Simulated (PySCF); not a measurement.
## RaS: frontier orbitals

PBE at R = 2.614 Å; Ra cc-pVTZ-X2C, S cc-pVTZ-DK; spin-free X2C with a Gaussian nucleus (PySCF 2.14). State: singlet, closed shell. Only the outer orbitals are listed, counted within each symmetry.

```tsv
orbital	occ.	ε (eV)	on Ra (%)	main shells (%)
17σ	2	-34.02	99	99 Ra s
18σ	2	-16.56	81	81 Ra p, 16 S s
10π	2	-16.24	100	100 Ra p
10π	2	-16.24	100	100 Ra p
19σ	2	-12.72	21	79 S s, 16 Ra p
20σ	2	-4.02	31	68 S p, 15 Ra s, 11 Ra d
11π	2	-3.88	19	81 S p, 16 Ra d
11π	2	-3.88	19	81 S p, 16 Ra d
21σ	0	-2.54	93	75 Ra s, 12 Ra d
12π	0	-1.05	98	64 Ra p, 33 Ra d
12π	0	-1.05	98	64 Ra p, 33 Ra d
```

Problem. Which are the highest filled and the lowest empty level, where do they sit, and how wide is the gap?

Solution. Highest filled 11π at -3.88 eV (in %: 81 S p, 16 Ra d); lowest empty 21σ at -2.54 eV (in %: 75 Ra s, 12 Ra d); the gap at PBE is 1.34 eV.

* bond order (Mayer): 2.17
* ⟨S²⟩: 0.000
* charge on Ra (Mulliken, basis-dependent): 0.61
* charge on Ra (Löwdin, basis-dependent): 0.27
* dipole moment (positive dipole means Ra(−)S(+)): -9.47 D
* polarisability along the bond: 185.9 bohr³
* polarisability across the bond: 77.3 bohr³

Spin–orbit coupling is left out, which matters for elements this heavy, above all for dissociation energies.
